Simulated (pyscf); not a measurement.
Four-centre exchange: F–Ge(F)(F)–F + H₃C–Al(CH₃)–Cl → H₃C–Ge(F)(F)–F + H₃C–Al(F)–Cl

Gas phase, singlet surface, charge 0. Bonds broken: Ge1–F3, Al6–C8. Bonds formed: Ge1–C8, F3–Al6. Structures and frequencies: ωB97X-D3(BJ)/def2-SVP in PySCF.

Transition state (Å):

```xyz
15

Ge     1.1346    -0.8641    -0.3863
F      1.7125     0.3635    -1.4106
F      1.0099    -0.3070     1.2877
F     -0.1646    -1.8200    -0.9066
F      2.4387    -1.9456    -0.2156
Al    -0.1918     1.3010     1.3281
Cl    -1.4128     0.8834     3.0090
C     -1.0938     0.8311    -0.3760
C      1.1247     2.7267     1.3864
H     -1.8375     0.0251    -0.2967
H     -0.6282     0.7936    -1.3731
H     -1.6706     1.7792    -0.4174
H      0.6496     3.7192     1.3029
H      1.8475     2.6446     0.5563
H      1.6926     2.7195     2.3316
```

One imaginary mode, 118i cm⁻¹; descent along it reached the two sides named, in the forms told below.

```
bond    change  reactant side (Å)  saddle  product side
------  ------  -----------------  ------  ------------
Ge1–F3  breaks              1.743   1.769           2.6
Al6–C8  breaks              1.962   1.985           3.3
Ge1–C8   forms                3.3     2.8         1.918
F3–Al6   forms              2.114   2.008         1.683
```

Electronic energies relative to the separated reactants (eV):

```csv
level,barrier,reaction energy,reverse barrier
ωB97X-D3(BJ)/def2-TZVP,-0.27,-1.56,1.29
PBE/def2-TZVP,-0.01,-1.53,1.52
r²SCAN/def2-TZVP,-0.20,-1.55,1.34
B3LYP-D3(BJ)/def2-TZVP,-0.11,-1.60,1.49
PBE0-D3(BJ)/def2-TZVP,-0.16,-1.54,1.39
M06-2X/def2-TZVP,-0.21,-1.44,1.23
ωB97M-D3(BJ)/def2-TZVP,-0.14,-1.56,1.42
HF/def2-TZVP,0.36,-1.54,1.90
```

With ωB97M-D3(BJ)/def2-TZVP energies and thermal terms (ideal gas, 1 atm, RRHO with modes under 100 cm⁻¹ raised to 100, one conformer, R ln 2 for rigid chiral ones), in eV:

| T (K) | ΔH‡ | ΔG‡ | ΔH | ΔG |
|---|---|---|---|---|
| 298 | -0.11 | 0.44 | -1.53 | -1.58 |
| 600 | -0.09 | 0.98 | -1.53 | -1.62 |
| 900 | -0.06 | 1.51 | -1.54 | -1.66 |
| 1200 | -0.04 | 2.03 | -1.54 | -1.70 |

On the reactant side the descent ends in an adduct with a Al–F contact, 0.34 eV under the separated species and 0.07 eV under the saddle at ωB97X-D3(BJ)/def2-TZVP. At ωB97X-D3(BJ), PBE, r²SCAN, B3LYP-D3(BJ), PBE0-D3(BJ), M06-2X, ωB97M-D3(BJ) the saddle lies under the separated reactants, which points to a path from their complex (located at ωB97X-D3(BJ) alone). What is counted as formed (Al–F) is already present as a longer contact in the reactant adduct; forming that adduct is a step of its own. This is the saddle that the search found; another between the same sides may lie lower. Elements up to Kr have no core potential and no relativistic terms here.
